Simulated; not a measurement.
Ba4+, configuration [Kr] 4d10 5s2 5p4.

Calculated with a radial shooting solver on a logarithmic mesh with Libxc functionals: scalar-relativistic Kohn-Sham, LDA (Slater exchange, Perdew-Wang correlation), spin-polarised, spherical densities, point nucleus; open shells are filled with parallel spins first (spin-orbit coupling, left out, can overturn this in heavy ions).

Energy parts (Ry):
total: -16251.2891
kinetic: 17152.7915
electron-nucleus: -39184.8893
Hartree: 6160.7218
exchange-correlation: -379.9130

Orbitals (lengths in bohr, moments of r in powers of bohr; <r^-3> diverges for s and p1/2; r(max) is where P^2 peaks):
orbital  occ.  eigenvalue (Ry)  <r^-3>      <r>   r(max)   <1/r>
1s up       1        -2738.695       -  0.02560  0.01644   60.65
1s down     1        -2738.684       -  0.02560  0.01644   60.65
2s up       1        -435.4635       -   0.1098  0.09296   13.95
2s down     1        -435.4576       -   0.1098  0.09296   13.95
2p up       3        -390.9994    7020  0.09622  0.07464   13.27
2p down     3        -390.9909    7020  0.09622  0.07464   13.27
3s up       1        -94.22360       -   0.2924   0.2666   5.036
3s down     1        -94.21453       -   0.2924   0.2666   5.036
3p up       3        -79.96694    1380   0.2902   0.2608   4.780
3p down     3        -79.95706    1380   0.2902   0.2608   4.780
3d up       5        -59.20380   189.8   0.2667   0.2150   4.533
3d down     5        -59.19447   189.8   0.2667   0.2150   4.534
4s up       1        -20.81714       -   0.6738   0.6246   2.088
4s down     1        -20.79809       -   0.6736   0.6247   2.088
4p up       3        -16.20930   291.2   0.7152   0.6532   1.923
4p down     3        -16.18842   291.4   0.7147   0.6532   1.924
4d up       5         -9.51437   32.22   0.7985   0.6945   1.659
4d down     5         -9.48600   32.34   0.7965   0.6943   1.663
5s up       1         -5.23866       -    1.571    1.444  0.8417
5s down     1         -5.12191       -    1.570    1.439  0.8442
5p up       3         -4.03757   47.89    1.772    1.611  0.7379
5p down     1         -3.91930   47.80    1.778    1.609  0.7365

The highest occupied level is 5p down at -53.325 eV. Summed over all electrons, <r^2> = 33.23 bohr^2, which gives a Langevin (diamagnetic) susceptibility term of -26.3 x 10^-6 cm^3/mol. Spin moment in Bohr magnetons: 2.

Run time: the run behind this took 0.12 s of wall time on one thread (processor not recorded).
